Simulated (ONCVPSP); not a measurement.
Wu-Cohen ONCV dataset for Se, scalar-relativistic all-electron reference.

selenium, optimised norm-conserving Vanderbilt (ONCV), made with ONCVPSP 4.0.1 (Wu-Cohen, scalar-relativistic). Core [Ar] 3d10, reference 4s1 4p5. Waves: 4s: rc 1.20 bohr, ncon 4, nbas 8, qcut 6.1 1/bohr, 1 projector; 4p: rc 1.60 bohr, ncon 4, nbas 7, qcut 5.8 1/bohr, 2 projectors, debl 0.4 Ha; d scattering state at 0.05 Ha: rc 1.75 bohr, ncon 4, nbas 8, qcut 5.1 1/bohr, 2 projectors, debl 3.9 Ha. Local part: polynomial inside 0.80 bohr (lpopt 5, dvloc0 0 Ha). Core correction: Teter function, fcfact 3.5, rcfact 1.25.

Does this generation succeed?

No. ONCVPSP 4.0.1 stopped with "optimize: ERROR ps0norm > uunorm, code will stop": the continuity conditions at rc already need more norm inside rc than the all-electron wave has, so norm conservation cannot be met. It happened in the s channel.

Run time: the ONCVPSP run behind this lasted 0.25 s of wall time on one thread (processor not recorded).
